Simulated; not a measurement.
Relaxation path of [C2H5O]+ (intended: SMILES CC=[OH+]) (all coordinates scaled by 0.88). Calculation: PBE/def2-TZVP, restricted as run.

SMILES: C(=[OH+])C
```xyz
8

C      0.6854    -0.1766     0.0345
C     -0.4148     0.4434     0.0838
O     -1.4104     0.0497    -0.1631
H      1.1289    -0.1175     0.8910
H      1.2961     0.3005    -0.5427
H      0.6137    -1.0921    -0.2408
H     -0.4208     1.3667     0.3604
H     -1.4782    -0.7741    -0.4231
```
Charge +1, spin multiplicity 1.

Energy above the end point at the optimiser's evaluations (trial steps that it rejected included):

```
evaluation | kcal/mol
        1 | ############################## 101.92
        2 | ## 8.20
        3 |  0.57
        4 |  0.13
        5 |  0.05
        6 |  0.00
        7 |  0.00
        8 |  0.00
```

Distances along the way (Å):

```tsv
evaluation	C1–C2	C2–O3	C1–H5
1	1.26	1.10	0.97
2	1.37	1.23	1.06
3	1.43	1.26	1.10
5	1.45	1.27	1.11
6	1.45	1.27	1.11
8	1.45	1.27	1.11
```

Outcome: the intended bonds are there; minimum (Cs).
